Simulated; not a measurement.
Species: U2+. Configuration: [Rn] 5f3 6d1 (not the ground configuration).

Method: scalar-relativistic Kohn-Sham, PBE, spin-polarised, spherical densities, finite nucleus; open shells are filled with parallel spins first (spin-orbit coupling, left out, can overturn this in heavy ions); Fermi nuclear charge, rms radius 5.8571 fm; computed with a radial shooting solver on a logarithmic mesh with Libxc functionals.

Energy parts (eV):
total: -760851.29
kinetic: 893514.79
electron-nucleus: -1923647.58
Hartree: 282108.36
exchange-correlation: -12826.87

Orbitals (lengths in bohr, moments of r in powers of bohr; r(max) is where P^2 peaks; r(90%) holds 90 % of the orbital's charge):
\begin{tabular}{lrrrrrr}
orbital & occ. & eigenvalue (eV) & r(max) & <1/r> & r(90%) & <r> \\ \hline
1s down & 1 & -115932.6 & 0.008131 & 122.5 & 0.0253 & 0.01366 \\
1s up & 1 & -115932.6 & 0.008131 & 122.5 & 0.0253 & 0.01366 \\
2s up & 1 & -21690.08 & 0.04832 & 28.89 & 0.0896 & 0.05733 \\
2s down & 1 & -21690.06 & 0.04832 & 28.89 & 0.0896 & 0.05733 \\
2p up & 3 & -18036.54 & 0.04127 & 24.15 & 0.0874 & 0.05340 \\
2p down & 3 & -18036.52 & 0.04127 & 24.15 & 0.0874 & 0.05340 \\
3s up & 1 & -5486.640 & 0.1367 & 10.65 & 0.217 & 0.1479 \\
3s down & 1 & -5486.378 & 0.1367 & 10.66 & 0.217 & 0.1479 \\
3p up & 3 & -4471.689 & 0.1395 & 9.319 & 0.228 & 0.1521 \\
3p down & 3 & -4471.416 & 0.1395 & 9.320 & 0.228 & 0.1521 \\
3d up & 5 & -3587.590 & 0.1140 & 8.647 & 0.214 & 0.1383 \\
3d down & 5 & -3587.373 & 0.1140 & 8.647 & 0.214 & 0.1383 \\
4s up & 1 & -1407.796 & 0.3045 & 4.649 & 0.458 & 0.3203 \\
4s down & 1 & -1407.614 & 0.3045 & 4.649 & 0.458 & 0.3203 \\
4p up & 3 & -1076.001 & 0.3254 & 4.093 & 0.498 & 0.3449 \\
4p down & 3 & -1075.850 & 0.3254 & 4.092 & 0.498 & 0.3449 \\
4d up & 5 & -740.9527 & 0.3285 & 3.697 & 0.529 & 0.3580 \\
4d down & 5 & -740.7877 & 0.3285 & 3.697 & 0.529 & 0.3580 \\
4f up & 7 & -385.8624 & 0.2855 & 3.353 & 0.550 & 0.3546 \\
4f down & 7 & -385.6023 & 0.2855 & 3.353 & 0.549 & 0.3546 \\
5s up & 1 & -323.1108 & 0.6336 & 2.093 & 0.942 & 0.6678 \\
5s down & 1 & -322.2022 & 0.6332 & 2.096 & 0.941 & 0.6669 \\
5p up & 3 & -220.7379 & 0.7041 & 1.806 & 1.07 & 0.7519 \\
5p down & 3 & -219.5198 & 0.7033 & 1.810 & 1.07 & 0.7506 \\
5d up & 5 & -112.6583 & 0.7971 & 1.495 & 1.29 & 0.8842 \\
5d down & 5 & -111.0930 & 0.7954 & 1.500 & 1.28 & 0.8820 \\
6s up & 1 & -61.6288 & 1.350 & 0.8950 & 2.09 & 1.471 \\
6s down & 1 & -59.6997 & 1.350 & 0.8933 & 2.09 & 1.473 \\
6p up & 3 & -36.9973 & 1.612 & 0.7149 & 2.59 & 1.803 \\
6p down & 3 & -35.2171 & 1.614 & 0.7113 & 2.61 & 1.811 \\
5f up & 3 & -17.0847 & 1.062 & 0.9235 & 2.34 & 1.446 \\
5f down & 0 & -15.2302 & 1.058 & 0.9201 & 2.38 & 1.459 \\
6d up & 1 & -14.7163 & 2.270 & 0.4651 & 4.06 & 2.718 \\
6d down & 0 & -13.3375 & 2.297 & 0.4558 & 4.13 & 2.768 \\
\end{tabular}

The highest occupied level is 6d up at -14.716 eV. The configuration is held as typed, so some empty levels lie below it. The electron density at the nucleus is 6.766e+06 e/bohr^3 (large components only).

Run time: the calculation behind this took 0.36 s of wall time on one thread (processor not recorded).
